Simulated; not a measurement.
Reactions of C2H7AlSn (`[AlH2][CH]=[CH][SnH3]`).

Calculated with an electronic-structure code (gas phase, PBE0-D4/def2-TZVP geometries, no zero-point term in ΔE). CCSD(T)/CBS adds triple-zeta CCSD(T) − MP2 to the extrapolated MP2 energy (def2 sets, frozen cores). This one scheme is used for every species, atoms too. Double bonds are as drawn, so ΔE can hold a change between cis and trans. DFT in def2-TZVPP. B3LYP here is the variant with VWN-RPA as its local correlation; programs differ in this. Open shells (•) are unrestricted, without spin–orbit coupling. Spin–orbit coupling would lower the free atoms: a little for Al, C; strongly for Sn. Elements past krypton have def2 core potentials. Bonds to Sn are less sure, by a few kJ/mol each and by 10 to 20 or more in all where they break to atoms, as the def2 sets lack core-valence functions. Each species was taken in one conformer, which may not be the lowest.

| reaction | B3LYP-D4 (kJ/mol) | CCSD/CBS(def2) (kJ/mol) | MP2/CBS(def2) (kJ/mol) | CCSD(T)/CBS(def2) (kJ/mol) |
| --- | --- | --- | --- | --- |
| `[AlH2]/[CH]=[CH]/[SnH3]` → Al• + 2 C• + 7 H• + Sn• | 3374 | 3347 | 3381 | 3394 |
| `[AlH2]/[CH]=[CH]/[SnH3]` + H₂O → `O/C=[CH]\[AlH2]` + `[SnH4]` | 6 | 28 | 35 | 28 |
| `[AlH2]/[CH]=[CH]/[SnH3]` + HCl → `[AlH2][Cl]` + `C=[CH][SnH3]` | -161 | -166 | -166 | -163 |
| `[AlH2]/[CH]=[CH]/[SnH3]` + `C=N` → `N=[CH][SnH3]` + `C=[CH][AlH2]` | 5 | 8 | 11 | 9 |
| `[AlH2]/[CH]=[CH]/[SnH3]` + H₂ → `C=[CH][AlH2]` + `[SnH4]` | -43 | -42 | -26 | -35 |
| `[AlH2]/[CH]=[CH]/[SnH3]` + H₂ → `C=[CH][SnH3]` + `[AlH3]` | -10 | -15 | -3 | -10 |
| `[AlH2]/[CH]=[CH]/[SnH3]` + `CCN` → `CC[NH][SnH3]` + `C=[CH][AlH2]` | -11 | -12 | -12 | -12 |
| `[AlH2]/[CH]=[CH]/[SnH3]` + `CSS` → `CS[S][SnH3]` + `C=[CH][AlH2]` | -86 | -85 | -88 | -85 |

Largest T1 diagnostic: 0.018, for Al•.

Wall times of runs on species here (2 to 13 atoms): PBE0-D4/def2-TZVPP single point (16 runs), 0.05 to 3.8 s each; B3LYP-D4/def2-TZVPP single point (16 runs), 0.1 to 6 s each; PBE0-D4/def2-TZVP relaxation (16 runs), 0.15 to 37 s each; CCSD(T)/def2-TZVPP single point (16 runs), 0.1 s to 5.7 min each; PBE0-D4/def2-TZVP vibrational analysis (15 runs), 0.15 s to 3.5 min each. They ran on 2 to 4 threads of various AMD EPYC, Arm Neoverse and Intel Xeon processors (where recorded). Some hosts were shared, so the times are rough. The program was a development build.
